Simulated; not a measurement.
`C#C[SiH2]P` + H₂O → `C#C[SiH2]O` + PH₃ at 500 K and 1 bar (formal hydrolysis of the Si–P bond).

Computed with an electronic-structure code on PBE0-D4/def2-TZVP structures; ΔE is electronic, products minus reactants. CCSD(T)/CBS adds triple-zeta CCSD(T) − MP2 to the extrapolated MP2 energy (def2 sets, frozen cores). This one scheme is used for every species. One conformer a species, not always the lowest.

```csv
species,CCSD(T)/CBS energy (Eh),H − E (kJ/mol),S (J/(mol·K))
`C#C[SiH2]P`,-709.06864,185.0,391.8
H₂O,-76.37941,73.2,206.3
`C#C[SiH2]O`,-442.75166,170.6,362.2
PH₃,-342.72256,81.5,231.4
```

H − E and S are ideal-gas, rigid-rotor, harmonic terms from PBE0-D4/def2-TZVP, for one conformer and one mirror image of each species. 1 Eh = 2625.50 kJ/mol, R = 8.31446 J/(mol·K).

By hand: ΔE, ΔH, ΔS and ΔG.

ΔE = (-442.75166) + (-342.72256) − (-709.06864) − (-76.37941) = -0.02617 Eh = -68.7 kJ/mol. Δ(H − E) = 170.6 + 81.5 − 185.0 − 73.2 = -6.1, so ΔH = -74.8 kJ/mol. ΔS = 362.2 + 231.4 − 391.8 − 206.3 = -4.5 J/(mol·K). ΔG = -74.8 − 500 × (-4.5)/1000 = -72.5 kJ/mol.

By hand: the equilibrium constant, and the temperature at which ΔG would vanish if ΔH and ΔS stayed fixed.

log₁₀ K = −ΔG/(RT ln 10) = 7.6. ΔG = 0 at ΔH/ΔS = 16622 K, far beyond where these terms or the molecules hold.

The number of gas molecules stays the same, so ΔS is small and ΔH decides. A doubt of 5 kJ/mol in ΔE shifts log₁₀ K by 0.5 here. Other conformers and mirror images would add mixing entropy, several J/(mol·K) or more a flexible species. These are equilibria of isolated gas molecules and say nothing of rates. Largest T1 diagnostic: 0.014 (customary marks: 0.02 for closed shells, 0.045 for open ones).

Wall times of runs on species here (3 to 9 atoms): PBE0-D4/def2-TZVP relaxation (4 runs), 0.8 to 33 s each; PBE0-D4/def2-TZVP vibrational analysis (4 runs), 0.8 s to 2.7 min each. They ran on 2 threads of Arm Neoverse V1 (where recorded). Some hosts were shared, so the times are rough. The program was a development build.
